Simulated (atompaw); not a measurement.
Pseudopotential generation for Cr (Z = 24): PAW (atompaw), LDA (PW92), scalar-relativistic.

* Element: chromium
* Generator: atompaw 4.2.0.5
* Type: PAW
* Functional: LDA (PW92)
* Relativity: scalar-relativistic
* Frozen core: [Ar]
* Valence charge: 6
* Reference configuration: 3d4 4s2 4p0
* Partial waves: 4s (bound): rc 3.00 bohr; 4s channel at -0.05 Ry: rc 3.00 bohr; 4p (bound, empty): rc 3.00 bohr; 4p channel at 3.75 Ry: rc 3.00 bohr; 3d (bound): rc 1.75 bohr; 3d channel at -0.1 Ry: rc 1.75 bohr
* Local potential: troulliermartins scheme with l = 3 at 0 Ry, radius 2.35 bohr
* Core correction: smooth core density matched at 2.05 bohr
* Augmentation charge: besselshape compensation charge, radius 2.70 bohr; PAW radius 3.00 bohr; waves and projectors: custom polynom2 7 10 vanderbiltortho

All-electron outer shells of the reference configuration (LDA (PW92), scalar-relativistic, ld1.x):

```tsv
shell	level (eV)	outermost node (bohr)	outermost maximum (bohr)
3s	-77.53	0.36	0.78
3p	-49.18	0.33	0.80
3d	-6.22	–	0.82
4s	-5.07	1.11	2.61
4p	-1.50	1.23	3.52
```

Results:

```
Cutoffs needed                                           : 25 Ry and 120 Ry (the cutoffs (Ry, on a coarse ladder) from which the occupation-weighted sum of valence levels, in a spherical-Bessel basis at the reference potential, stays within 10 and 1 mRy of its value at 400 Ry)
Ghost test                                               : no extra level below or beside the all-electron valence levels (s, p, d, f tested) (spherical-Bessel basis up to 400 Ry, 20 bohr box)
Lowest eigenvalue of the overlap operator                : 0.80 (p channel)
Overlap eigenvalues printed by atompaw (projector basis) : 0.311, 1.32, 3.96, 156, 656, 5.32e+03
Share of each valence orbital outside the PAW sphere     : 4s 50 %, 4p 78 %, 3d 4 %
```

Generation and tests took about 10 s on one core of a shared server CPU.
